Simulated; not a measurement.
Species: Lr2+. Configuration: [Rn] 5f14 7s1. All-electron calculation, scalar-relativistic Kohn-Sham, PBE, spin-unpolarised, spherical densities, finite nucleus; Fermi nuclear charge, rms radius 5.95 fm (estimated from 0.836 A^(1/3) + 0.57 fm). Program: a radial shooting solver on a logarithmic mesh with Libxc functionals.

Normalised radial functions P(r) = r R(r), r in bohr:

r               5p       6s       6p
0.0004858   0.0030   0.0666   0.0012
0.0006636   0.0048   0.0803   0.0019
0.0009066   0.0079   0.0957   0.0030
0.001249    0.0129   0.1128   0.0050
0.001706    0.0208   0.1299   0.0081
0.00233     0.0335   0.1453   0.0130
0.003183    0.0536   0.1558   0.0208
0.004349    0.0845   0.1565   0.0328
0.005989    0.1323   0.1399   0.0513
0.008182    0.1989   0.0990   0.0771
0.01118     0.2859   0.0282   0.1108
0.01527     0.3839  -0.0690   0.1487
0.02086     0.4627  -0.1707   0.1790
0.02873     0.4606  -0.2286   0.1778
0.03925     0.2970  -0.1741   0.1137
0.05362    -0.0625   0.0185  -0.0262
0.07326    -0.4915   0.2542  -0.1916
0.1009     -0.6355   0.2934  -0.2427
0.1378     -0.1529  -0.0250  -0.0482
0.1883      0.6694  -0.4072   0.2674
0.2572      0.8528  -0.2650   0.3031
0.3514     -0.1312   0.3796  -0.1217
0.4839     -1.3418   0.5769  -0.5022
0.6611     -1.4532  -0.1767  -0.1937
0.9032     -0.7587  -0.9940   0.5385
1.234      -0.2072  -1.0479   0.9569
1.686      -0.0277  -0.5830   0.8170
2.322      -0.0014  -0.1775   0.4191
3.172      0.0000  -0.0291   0.1331
4.333      0.0000  -0.0021   0.0231
5.919      0.0000  -0.0001   0.0018
8.087      0.0000  0.0000   0.0000

5p: eigenvalue -335.90 eV, 3 radial nodes at r = 0.0512, 0.146, 0.341 bohr, <r> = 0.610 bohr, 90 % of the charge inside 0.866 bohr. 6s: eigenvalue -87.176 eV, 5 radial nodes at r = 0.0123, 0.0524, 0.135, 0.295, 0.625 bohr, <r> = 1.17 bohr, 90 % of the charge inside 1.67 bohr. 6p: eigenvalue -46.201 eV, 4 radial nodes at r = 0.0510, 0.145, 0.327, 0.721 bohr, <r> = 1.49 bohr, 90 % of the charge inside 2.16 bohr.

Timing: the calculation behind this took 0.19 s of wall time on one thread (processor not recorded).
